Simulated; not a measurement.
Problem. The mean radii <r> (bohr) of the occupied orbitals of an atom or ion are listed with their occupations. All-electron calculation, Dirac Kohn-Sham, relativistic LDA (MacDonald-Vosko exchange, VWN5 correlation), spin-unpolarised, spherical densities, finite nucleus; Fermi nuclear charge, rms radius of each element as measured or else 0.836 A^(1/3) + 0.57 fm. Program: a radial shooting solver on a logarithmic mesh with Libxc functionals.

| orbital | occ. | <r> |
|---|---|---|
| 1s1/2 | 2 | 0.01227 |
| 2s1/2 | 2 | 0.05047 |
| 2p1/2 | 2 | 0.04038 |
| 2p3/2 | 4 | 0.05147 |
| 3s1/2 | 2 | 0.1296 |
| 3p1/2 | 2 | 0.1209 |
| 3p3/2 | 4 | 0.1393 |
| 3d3/2 | 4 | 0.1192 |
| 3d5/2 | 6 | 0.1245 |
| 4s1/2 | 2 | 0.2553 |

Name the element and its charge. Open shells, if any, fill j = l - 1/2 first.

Solution. Z = 99, einsteinium, charge +69: Es69+ in [Ar] 3d10 4s2. The 1s radius gives Z: for a bare nucleus <r> = (2 gamma + 1)/(2Z) with gamma = sqrt(1 - (Z/c)^2), 0.01203 bohr for Z = 99, and screening makes it slightly larger (0.01227 here). The occupations add up to 30, and the charge is Z minus that.

Cost: the calculation behind this needed 0.08 s of wall time on one thread (processor not recorded).
